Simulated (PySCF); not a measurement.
PySCF input (CCSD(T)/cc-pVDZ):

```python
from pyscf import gto, scf, mp, cc as ccmod

mol = gto.M(
    atom='''
    C    -1.11056998    0.02553653   -0.04779558
    Si    0.64940984   -0.11713465    0.02966460
    H    -1.69010245    0.94834355   -0.08800704
    H    -1.74251990   -0.86510146   -0.05979506
    H     1.00430453    1.40342380    0.01927110
    ''',
    basis='cc-pvdz',
    charge=-1,
    spin=0,
    verbose=4,
)

mf = scf.RHF(mol)
mf.conv_tol = 1e-10
mf.max_cycle = 100
mf.kernel()
mp2 = mp.MP2(mf, frozen=6).run()
cc = ccmod.CCSD(mf, frozen=6)
cc.max_cycle = 100
cc.kernel()
et = cc.ccsd_t()
print(f'E(CCSD(T)) = {cc.e_tot + et:.9f}')
```

Output:

```
PySCF version 2.14.0

[INPUT] verbose = 4
[INPUT] num. atoms = 5
[INPUT] num. electrons = 24
[INPUT] charge = -1
[INPUT] spin (= nelec alpha-beta = 2S) = 0
[INPUT] symmetry False subgroup None
[INPUT] Mole.unit = angstrom
[INPUT] Symbol           X                Y                Z      unit          X                Y                Z       unit  Magmom
[INPUT]  1 C     -1.110569980000   0.025536530000  -0.047795580000 AA   -2.098673104364   0.048257047872  -0.090320556165 Bohr   0.0
[INPUT]  2 Si     0.649409840000  -0.117134650000   0.029664600000 AA    1.227206740198  -0.221352408197   0.056057969595 Bohr   0.0
[INPUT]  3 H     -1.690102450000   0.948343550000  -0.088007040000 AA   -3.193830752956   1.792109581498  -0.166309202634 Bohr   0.0
[INPUT]  4 H     -1.742519900000  -0.865101460000  -0.059795060000 AA   -3.292885377604  -1.634804829361  -0.112996287002 Bohr   0.0
[INPUT]  5 H      1.004304530000   1.403423800000   0.019271100000 AA    1.897860507360   2.652086618696   0.036417101119 Bohr   0.0

nuclear repulsion = 43.4374704331645
number of shells = 19
number of NR pGTOs = 88
number of NR cGTOs = 47
basis = cc-pvdz
ecp = {}

******** <class 'pyscf.scf.hf.RHF'> ********
method = RHF
initial guess = minao
damping factor = 0
level_shift factor = 0
DIIS = <class 'pyscf.scf.diis.CDIIS'>
diis_start_cycle = 1
diis_space = 8
diis_damp = 0
SCF conv_tol = 1e-10
SCF conv_tol_grad = None
SCF max_cycles = 100
direct_scf = True
direct_scf_tol = 1e-13
Set gradient conv threshold to 1e-05
Initial guess from minao.
init E= -328.309245233265
  HOMO = -0.189617610953885  LUMO = 0.013924130770814  gap/eV = 5.53865
cycle= 1 E= -328.435074884164  delta_E= -0.126  |g|= 0.263  |ddm|= 1.88
  HOMO = -0.0331960415725585  LUMO = 0.328727435690418  gap/eV = 9.84844
cycle= 2 E= -328.459638021549  delta_E= -0.0246  |g|= 0.122  |ddm|= 0.487
  HOMO = -0.075389473983869  LUMO = 0.305333231820635  gap/eV = 10.35999
cycle= 3 E= -328.464312408362  delta_E= -0.00467  |g|= 0.0384  |ddm|= 0.131
  HOMO = -0.0761698995091282  LUMO = 0.304962572642499  gap/eV = 10.37114
cycle= 4 E= -328.464958942641  delta_E= -0.000647  |g|= 0.00777  |ddm|= 0.0771
  HOMO = -0.0752273784891182  LUMO = 0.306880977571673  gap/eV = 10.39770
cycle= 5 E= -328.464992151001  delta_E= -3.32e-05  |g|= 0.00135  |ddm|= 0.0182
  HOMO = -0.0750904060209674  LUMO = 0.307041089907467  gap/eV = 10.39833
cycle= 6 E= -328.464994027982  delta_E= -1.88e-06  |g|= 0.000274  |ddm|= 0.00724
  HOMO = -0.0751294303772352  LUMO = 0.30701685713131  gap/eV = 10.39873
cycle= 7 E= -328.464994115505  delta_E= -8.75e-08  |g|= 7.65e-05  |ddm|= 0.00161
  HOMO = -0.0751344922256356  LUMO = 0.307014584920882  gap/eV = 10.39881
cycle= 8 E= -328.464994122704  delta_E= -7.2e-09  |g|= 3.18e-05  |ddm|= 0.000377
  HOMO = -0.0751357414747122  LUMO = 0.307014141409178  gap/eV = 10.39883
cycle= 9 E= -328.464994124111  delta_E= -1.41e-09  |g|= 1.09e-05  |ddm|= 0.000158
  HOMO = -0.0751369052699262  LUMO = 0.307013330921025  gap/eV = 10.39884
cycle= 10 E= -328.464994124267  delta_E= -1.56e-10  |g|= 2.69e-06  |ddm|= 4.53e-05
  HOMO = -0.0751370606577488  LUMO = 0.30701310266862  gap/eV = 10.39884
cycle= 11 E= -328.464994124275  delta_E= -7.67e-12  |g|= 5.98e-07  |ddm|= 9.28e-06
  HOMO = -0.0751371414616395  LUMO = 0.307013022705717  gap/eV = 10.39884
Extra cycle  E= -328.464994124276  delta_E= -9.09e-13  |g|= 2.87e-07  |ddm|= 1.63e-06
converged SCF energy = -328.464994124276

******** <class 'pyscf.mp.mp2.RMP2'> ********
nocc = 6, nmo = 41
frozen orbitals 6
E(RMP2) = -328.711863827234  E_corr = -0.24686970295812
E(SCS-RMP2) = -328.715206703304  E_corr = -0.250212579028548
E_corr(same-spin) = -0.0531127667552264
E_corr(oppo-spin) = -0.193756936202894

******** <class 'pyscf.cc.ccsd.CCSD'> ********
CC2 = 0
CCSD nocc = 6, nmo = 41
frozen orbitals 6
max_cycle = 100
direct = 0
conv_tol = 1e-07
conv_tol_normt = 1e-05
diis_space = 6
diis_start_cycle = 0
diis_start_energy_diff = 1e+09
Init t2, MP2 energy = -328.711863828987  E_corr(MP2) -0.246869704710878
Init E_corr(CCSD) = -0.246869704710933
cycle = 1  E_corr(CCSD) = -0.266307005847948  dE = -0.0194373011  norm(t1,t2) = 0.0567955
cycle = 2  E_corr(CCSD) = -0.274976935936726  dE = -0.00866993009  norm(t1,t2) = 0.0232501
cycle = 3  E_corr(CCSD) = -0.278131407905837  dE = -0.00315447197  norm(t1,t2) = 0.0109976
cycle = 4  E_corr(CCSD) = -0.278956479955409  dE = -0.00082507205  norm(t1,t2) = 0.00368345
cycle = 5  E_corr(CCSD) = -0.278776673445928  dE = 0.000179806509  norm(t1,t2) = 0.00141131
cycle = 6  E_corr(CCSD) = -0.278726319138093  dE = 5.03543078e-05  norm(t1,t2) = 0.00035758
cycle = 7  E_corr(CCSD) = -0.278745551190184  dE = -1.92320521e-05  norm(t1,t2) = 0.000175263
cycle = 8  E_corr(CCSD) = -0.278742644393009  dE = 2.90679718e-06  norm(t1,t2) = 4.18074e-05
cycle = 9  E_corr(CCSD) = -0.278741694072233  dE = 9.50320776e-07  norm(t1,t2) = 1.55679e-05
cycle = 10  E_corr(CCSD) = -0.278741489328561  dE = 2.04743672e-07  norm(t1,t2) = 3.29667e-06
cycle = 11  E_corr(CCSD) = -0.27874143640399  dE = 5.29245706e-08  norm(t1,t2) = 1.34456e-06
CCSD converged
E(CCSD) = -328.7437355606799  E_corr = -0.2787414364039901
CCSD(T) correction = -0.0106655871687919
E(CCSD(T)) = -328.754401148
```
